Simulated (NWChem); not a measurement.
```
                       SMILES          formula  geometry optimised at
-  --------------------------  ---------------  ---------------------
A  [O]=[W]([OH])([F])([F])[F]           WHO2F3          PBE0/def2-SVP
B              [SiH3][SiH2]Cl          Si2H5Cl          PBE0/def2-SVP
C         O[SiH2][Si@@H](F)Cl        Si2H4OClF          PBE0/def2-SVP
D                     CO[SiH]  CH4OSi, singlet          PBE0/def2-SVP
```

Question: Rank by dipole moment, lowest first, as NWChem gives it at B3LYP/def2-SVP; def2 core potentials past Kr. Flexible species stand in one conformer each, which need not be the lowest.

Answer: C (0.62 D), B (1.34 D), D (1.59 D), A (3.43 D)
